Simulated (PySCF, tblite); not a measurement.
Isomers of C3H2ClN3. Calculated harmonic vibrations of the isolated species, GFN2-xTB (tblite), most abundant isotopes, no scaling. The method is semi-empirical: single wavenumbers can be off by several per cent or more. One conformer each.

Electronic energies: PBE0/pcSseg-1 single points on the GFN2-xTB geometries (PySCF, gas phase).

```json
{"SMILES": "Clc1nccnn1", "electronic energy, lowest = 0 (kJ/mol)": "0.0"}
{"SMILES": "Clc1cnnnc1", "electronic energy, lowest = 0 (kJ/mol)": "70.9"}
{"SMILES": "Clc1ccnnn1", "electronic energy, lowest = 0 (kJ/mol)": "67.0"}
```

How do GFN2-xTB zero-point energies change the relative energies?

| SMILES | ZPE (kJ/mol) | of it from modes above 1550 cm⁻¹ | electronic (kJ/mol) | with ZPE, lowest = 0 (kJ/mol) | lowest mode (cm⁻¹) | rings |
| --- | --- | --- | --- | --- | --- | --- |
| Clc1nccnn1 | 136.4 | 36.8 | 0.0 | 0.0 | 97 | 1 |
| Clc1ccnnn1 | 135.7 | 37.0 | 67.0 | 66.3 | 128 | 1 |
| Clc1cnnnc1 | 135.7 | 36.8 | 70.9 | 70.2 | 119 | 1 |

The zero-point energies span 0.7 kJ/mol, from `Clc1cnnnc1` to `Clc1nccnn1`. The order is unchanged.

And how do the electronic energies of GFN2-xTB itself compare?

`Clc1nccnn1` 0.0; `Clc1ccnnn1` 53.7; `Clc1cnnnc1` 56.4 kJ/mol, lowest = 0. Against the energies above, taken from the same isomer `Clc1nccnn1`, the largest difference is 14.5 kJ/mol.

What do entropy and thermal enthalpy add at 298.15 K and 1 bar (rigid rotor, harmonic oscillator, one conformer each)?

| SMILES | point group | symmetry number | S (J/(mol K)) | H − H(0) (kJ/mol) | ZPE + H − H(0) − TS (kJ/mol) |
| --- | --- | --- | --- | --- | --- |
| Clc1nccnn1 | Cs | 1 | 323.8 | 17.21 | 57.1 |
| Clc1ccnnn1 | Cs | 1 | 322.7 | 17.18 | 56.6 |
| Clc1cnnnc1 | C2v | 2 | 317.8 | 17.23 | 58.2 |

Wall times with 9 atoms in the input: PBE0/pcSseg-1 NMR shielding in PySCF (3 runs), 9.2 to 20 s each. They ran on one thread of various Arm Neoverse processors. The hosts were shared with other jobs, which can slow a run.
